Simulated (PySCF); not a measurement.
Highest harmonic wavenumber (cm⁻¹) of eight silicon and germanium compounds: PBE-D3(BJ) beside B3LYP-D3(BJ), computed with PySCF for isolated molecules in the bases named; differences from unrounded values. The eight are the first of their class met in an unordered collection, after screening for sound electronic states; none was chosen by its value. Each level has its own optimised geometry.

```
molecule                                        basis  B3LYP-D3(BJ)  PBE-D3(BJ)  difference
-------------------------------------------  --------  ------------  ----------  ----------
C₃H₁₀Si₃, SMILES C(C1[SiH2][SiH2][SiH2]1)=C  def2-SVP          3228           ?           ?
C₂H₁₀N₂Si₂, SMILES C/C(=N\[SiH3])[SiH2]N     def2-SVP          3666        3581         -86
C4H9ClSi, SMILES [SiH3]C[C@@H]1C[C@@H]1Cl    def2-SVP          3218        3157         -61
C3H8OSi2, SMILES CO[Si@@H]1C=C[SiH2]1        def2-SVP          3135           ?           ?
C2H5FSi2, SMILES C#C[Si@@H](F)[SiH3]         def2-SVP          3454        3388         -66
C₄H₈Si, SMILES C(C#C)[SiH2]C                 def2-SVP          3473        3411         -62
H₈N₂OSi₂, SMILES N[SiH2]O[SiH2]N             def2-SVP          3674        3599         -75
C₃H₈FNSi, SMILES C=C(F)C[SiH2]N              def2-SVP          3655           ?           ?
```

Problem. Fill in the missing entries. (Estimate from the structure and the level; the computed values follow.)

Solution. 
- C3H8OSi2, SMILES CO[Si@@H]1C=C[SiH2]1, PBE-D3(BJ): 3071
- C3H8OSi2, SMILES CO[Si@@H]1C=C[SiH2]1, difference: -65
- C₃H₈FNSi, SMILES C=C(F)C[SiH2]N, PBE-D3(BJ): 3572
- C₃H₈FNSi, SMILES C=C(F)C[SiH2]N, difference: -82
- C₃H₁₀Si₃, SMILES C(C1[SiH2][SiH2][SiH2]1)=C, PBE-D3(BJ): 3170
- C₃H₁₀Si₃, SMILES C(C1[SiH2][SiH2][SiH2]1)=C, difference: -58

PBE-D3(BJ) lies below B3LYP-D3(BJ) in 8 and above it in 0 of the eight; the mean signed difference is -69 and the largest -86 cm⁻¹.
